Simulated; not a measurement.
One geometry of CH$_{7}$BOSi (`CB(O)[SiH3]`), several functionals.

```yaml
crystal:
  periodic: [false, false, false]
  atoms:
    - {symbol: C, position_ang: [-1.269650, 1.015569, 0.267924]}
    - {symbol: B, position_ang: [-0.263086, -0.166181, 0.454359]}
    - {symbol: O, position_ang: [-0.447803, -0.991239, 1.518119]}
    - {symbol: Si, position_ang: [1.286012, -0.483426, -0.841485]}
    - {symbol: H, position_ang: [-0.739503, 1.974683, 0.265081]}
    - {symbol: H, position_ang: [-1.760924, 0.951813, -0.709553]}
    - {symbol: H, position_ang: [-2.037767, 1.043039, 1.044476]}
    - {symbol: H, position_ang: [0.199811, -1.697740, 1.582393]}
    - {symbol: H, position_ang: [2.093437, -1.677381, -0.444656]}
    - {symbol: H, position_ang: [2.207998, 0.687303, -0.885100]}
    - {symbol: H, position_ang: [0.797077, -0.713540, -2.230859]}
basis:
  gaussian: {orbitals: def2-TZVPP}
hamiltonian: {xc: hse06, dispersion: d4}
output: {orbitals: {seedname: orbitals}}
```

```sh
$ dft run in.yaml --threads 2 --pin off --events-out ev --progress --plain --max-ram 4352MiB
```

It prints (some lines left out):

```
Functional definition: HSE06
1204 factors; their error is unknown
116 factors; integrals over basis functions are off by at most 9.7e-7 eV
mean field evaluation 1: about -11738.1494 eV, gradient 6.6e1 eV
mean field evaluation 2: about -11728.8710 eV, gradient 9.3e1 eV
mean field evaluation 4: about -11746.6928 eV, gradient 5.1e0 eV
mean field evaluation 8: about -11746.7514 eV, gradient 4.8e-2 eV
mean field evaluation 16: about -11746.7671 eV, gradient 8.3e-5 eV
mean field -11746.76714021 eV, -431.6857301579 hartree, gradient 8.3e-5 eV, S^2 0.000000; 0 other end points of the search recorded, 0 dependent functions left out
reference -11746.76718620 eV, -431.6857318482 hartree; 20, 20 occupied and 213, 213 virtual orbitals, 1204 factors
Total energy: -11746.91458205 eV, -431.6911485456 hartree
```

Hardware: 2 threads of an Intel Xeon Platinum 8259CL on a shared host. Wall time 5.5 s, peak host memory 0.5 GiB.

Changing it to `hamiltonian: {xc: {name: PBE-QIDH}}` (abridged; 8 s):

```
Functional definition: PBE-QIDH
mean field evaluation 16: about -11737.6992 eV, gradient 3.2e-5 eV
mean field -11737.69924664 eV, -431.3524912157 hartree, gradient 2.7e-6 eV, S^2 0.000000
8 core orbitals not correlated: weight in the atoms' cores, before any rotation towards them, 1.000 or more for the frozen orbitals, at most 0.000 for the correlated occupied ones
second order -19.86330279 eV of doubles, -0.00000000 eV of singles
Total energy: -11744.32036135 eV, -431.5958126932 hartree
```

The same input with `hamiltonian: {xc: lda}` (abridged; 1.9 s):

```
Functional definition: SPW92
mean field evaluation 16: about -11689.8114 eV, gradient 2.2e-4 eV
mean field -11689.81138450 eV, -429.5926447415 hartree, gradient 5.2e-5 eV, S^2 0.000000
Total energy: -11689.81142787 eV, -429.5926463353 hartree
```

Changing it to `hamiltonian: {xc: {name: B3LYP}, dispersion: d4}` and forces (abridged; 6 s):

```
Functional definition: B3LYP
mean field evaluation 16: about -11756.0930 eV, gradient 2.4e-5 eV
mean field -11756.09295305 eV, -432.0284474586 hartree, gradient 2.4e-5 eV, S^2 0.000000
Total energy: -11756.39465855 eV, -432.0395349313 hartree
Atom 0 force    -0.049096     0.067994    -0.017938 eV/Å
Atom 1 force     0.040693     0.063284    -0.115131 eV/Å
Atom 2 force     0.011447    -0.091305     0.087846 eV/Å
Atom 3 force     0.076842    -0.008824    -0.067912 eV/Å
Atom 4 force    -0.035262    -0.029226     0.004358 eV/Å
Atom 5 force     0.006247     0.011758     0.044321 eV/Å
Atom 6 force     0.026066     0.012358    -0.040703 eV/Å
Atom 7 force    -0.009210    -0.038700     0.048248 eV/Å
Atom 8 force    -0.046487     0.065989    -0.019956 eV/Å
Atom 9 force    -0.050234    -0.066202     0.000126 eV/Å
Atom 10 force     0.028994     0.012874     0.076740 eV/Å
Dipole moment:     0.032723    -0.085058     0.055450 e Å
```

The same input with `hamiltonian: {xc: {name: LC-wPBE}}` (abridged; 3.8 s):

```
Functional definition: LC-wPBE
mean field evaluation 16: about -11750.2878 eV, gradient 3.3e-5 eV
mean field -11750.28783521 eV, -431.8151133130 hartree, gradient 3.3e-5 eV, S^2 0.000000
Total energy: -11750.28783522 eV, -431.8151133132 hartree
```

With the line `hamiltonian: {xc: {name: B97M-V}}` (abridged; 11 s):

```
Functional definition: B97M-V
mean field evaluation 16: about -11752.8711 eV, gradient 3.9e-4 eV
mean field -11752.87112454 eV, -431.9100474445 hartree, gradient 2.7e-5 eV, S^2 0.000000
Total energy: -11752.87119250 eV, -431.9100499420 hartree
```

HSE06 is the plane-wave form, built on full-range PBE exchange.

B3LYP takes the VWN-RPA correlation (the form of Gaussian; ORCA's B3LYP/G).
